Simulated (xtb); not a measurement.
xtb input (GFN1-xTB):

```bash
xtb mol.xyz --gfn 1 --sp --chrg 1 --uhf 0
```
mol.xyz:
```
3

Lu     0.26366456    -0.02251821     0.32566565
Cl     0.92777668     0.36249982    -1.85516708
Cl    -2.02896396    -0.26845318     0.49503405
```

Output:

```
           -------------------------------------------------
          |                Calculation Setup                |
           -------------------------------------------------

           -------------------------------------------------
          |                 G F N 1 - x T B                 |
           -------------------------------------------------

        Reference                      10.1021/acs.jctc.7b00118
      * Hamiltonian:
        H0-scaling (s, p, d)           1.850000    2.250000    2.000000
        zeta-weighting                 0.000000
      * Dispersion:
        s8                             2.400000
        a1                             0.630000
        a2                             5.000000
        s9                             0.000000
      * Repulsion:
        kExp                           1.500000
        rExp                           1.000000
      * Coulomb:
        alpha                          2.000000
        third order                    atomic
        anisotropic                    false
      * Halogen bond correction:
        rad-scale                      1.300000
        damping                        0.440000

          ...................................................
          :                      SETUP                      :
          :.................................................:
          :  # basis functions                  30          :
          :  # atomic orbitals                  27          :
          :  # shells                            9          :
          :  # electrons                        16          :
          :  # halogen bonds                     0          :
          :  max. iterations                   250          :
          :  Hamiltonian                  GFN1-xTB          :
          :  restarted?                      false          :
          :  GBSA solvation                  false          :
          :  PC potential                    false          :
          :  electronic temp.          300.0000000     K    :
          :  accuracy                    1.0000000          :
          :  -> integral cutoff          0.2500000E+02      :
          :  -> integral neglect         0.1000000E-07      :
          :  -> SCF convergence          0.1000000E-05 Eh   :
          :  -> wf. convergence          0.2000000E-04 e    :
          :  Broyden damping             0.4000000          :
          :  net charge                          1          :
          :  unpaired electrons                  0          :
          ...................................................

 iter      E             dE          RMSdq      gap      omega  full diag
   1     -8.6237184 -0.862372E+01  0.933E+00    0.63       0.0  T
   2     -8.8067719 -0.183054E+00  0.832E+00    6.76       1.0  T
   3     -8.9862814 -0.179509E+00  0.500E+00    4.46       1.0  T
   4     -8.9744913  0.117901E-01  0.348E+00    1.60       1.0  T
   5     -9.0031212 -0.286299E-01  0.260E+00    4.12       1.0  T
   6     -9.0414591 -0.383379E-01  0.438E-01    2.99       1.0  T
   7     -9.0414264  0.327713E-04  0.404E-01    2.99       1.0  T
   8     -9.0422107 -0.784323E-03  0.219E-02    2.83       2.6  T
   9     -9.0422120 -0.132233E-05  0.743E-03    2.82       7.8  T
  10     -9.0422123 -0.239142E-06  0.306E-03    2.82      18.9  T
  11     -9.0422123 -0.479331E-07  0.451E-05    2.82    1280.5  T
  12     -9.0422123 -0.111342E-10  0.103E-07    2.82  100000.0  T

   *** convergence criteria satisfied after 12 iterations ***

         #    Occupation            Energy/Eh            Energy/eV
      -------------------------------------------------------------
         1        2.0000           -1.1421478             -31.0794
         2        2.0000           -1.1392356             -31.0002
         3        2.0000           -0.7311260             -19.8949
         4        2.0000           -0.6732400             -18.3198
         5        2.0000           -0.6640999             -18.0711
         6        2.0000           -0.6579809             -17.9046
         7        2.0000           -0.6497769             -17.6813
         8        2.0000           -0.6478394             -17.6286 (HOMO)
         9                         -0.5441132             -14.8061 (LUMO)
        10                         -0.5384321             -14.6515
        11                         -0.5381112             -14.6428
        12                         -0.5374238             -14.6240
        13                         -0.5301460             -14.4260
       ...                                ...                  ...
        27                          0.0498656               1.3569
      -------------------------------------------------------------
                  HL-Gap            0.1037262 Eh            2.8225 eV
             Fermi-level           -0.5959763 Eh          -16.2173 eV

 SCC (total)                   0 d,  0 h,  0 min,  0.007 sec
 SCC setup                      ...        0 min,  0.000 sec (  2.241%)
 Dispersion                     ...        0 min,  0.000 sec (  1.165%)
 classical contributions        ...        0 min,  0.000 sec (  0.574%)
 integral evaluation            ...        0 min,  0.002 sec ( 24.134%)
 iterations                     ...        0 min,  0.003 sec ( 40.378%)
 molecular gradient             ...        0 min,  0.002 sec ( 27.037%)
 printout                       ...        0 min,  0.000 sec (  4.123%)

         :::::::::::::::::::::::::::::::::::::::::::::::::::::
         ::                     SUMMARY                     ::
         :::::::::::::::::::::::::::::::::::::::::::::::::::::
         :: total energy              -9.026362271940 Eh    ::
         :: gradient norm              0.006932538374 Eh/a0 ::
         :: HOMO-LUMO gap              2.822533517835 eV    ::
         ::.................................................::
         :: SCC energy                -9.042212307596 Eh    ::
         :: -> electrostatic           0.205784411348 Eh    ::
         :: repulsion energy           0.016770351198 Eh    ::
         :: dispersion energy         -0.000920315542 Eh    ::
         :: halogen bond corr.         0.000000000000 Eh    ::
         :: add. restraining           0.000000000000 Eh    ::
         :: total charge               1.000000000000 e     ::
         :::::::::::::::::::::::::::::::::::::::::::::::::::::

           -------------------------------------------------
          |                Property Printout                |
           -------------------------------------------------

    * Orbital Energies and Occupations

         #    Occupation            Energy/Eh            Energy/eV
      -------------------------------------------------------------
         1        2.0000           -1.1421478             -31.0794
         2        2.0000           -1.1392356             -31.0002
         3        2.0000           -0.7311260             -19.8949
         4        2.0000           -0.6732400             -18.3198
         5        2.0000           -0.6640999             -18.0711
         6        2.0000           -0.6579809             -17.9046
         7        2.0000           -0.6497769             -17.6813
         8        2.0000           -0.6478394             -17.6286 (HOMO)
         9                         -0.5441132             -14.8061 (LUMO)
        10                         -0.5384321             -14.6515
        11                         -0.5381112             -14.6428
        12                         -0.5374238             -14.6240
        13                         -0.5301460             -14.4260
        14                         -0.4608485             -12.5403
        15                         -0.3531046              -9.6085
Note: The following floating-point exceptions are signalling: IEEE_DENORMAL
normal termination of xtb
        16                         -0.2448734              -6.6633
        17                         -0.2439425              -6.6380
        18                         -0.2439233              -6.6375
        19                         -0.2439143              -6.6372
       ...                                ...                  ...
        27                          0.0498656               1.3569
      -------------------------------------------------------------
                  HL-Gap            0.1037262 Eh            2.8225 eV
             Fermi-level           -0.5959763 Eh          -16.2173 eV

  Mulliken/CM5 charges         n(s)   n(p)   n(d)
     1Lu    1.24279  1.49881   0.848  0.845  0.065
     2Cl   -0.12139 -0.24941   1.786  5.337 -0.001
     3Cl   -0.12139 -0.24941   1.786  5.337 -0.001

Wiberg/Mayer (AO) data.
largest (>0.10) Wiberg bond orders for each atom

 ---------------------------------------------------------------------------
     #   Z sym  total        # sym  WBO       # sym  WBO       # sym  WBO
 ---------------------------------------------------------------------------
     1  71 Lu   2.562 --     2 Cl   1.281     3 Cl   1.281
     2  17 Cl   1.441 --     1 Lu   1.281     3 Cl   0.160
     3  17 Cl   1.441 --     1 Lu   1.281     2 Cl   0.160
 ---------------------------------------------------------------------------

Topologies differ in total number of bonds
Writing topology from bond orders to xtbtopo.mol

 dipole moment from electron density (au)
     X       Y       Z
   1.5375  -0.1313   1.8990  total (Debye):    6.219

           -------------------------------------------------
          | TOTAL ENERGY               -9.026362271940 Eh   |
          | GRADIENT NORM               0.006932538374 Eh/α |
          | HOMO-LUMO GAP               2.822533517835 eV   |
           -------------------------------------------------

------------------------------------------------------------------------
------------------------------------------------------------------------
 total:
 SCF:
```
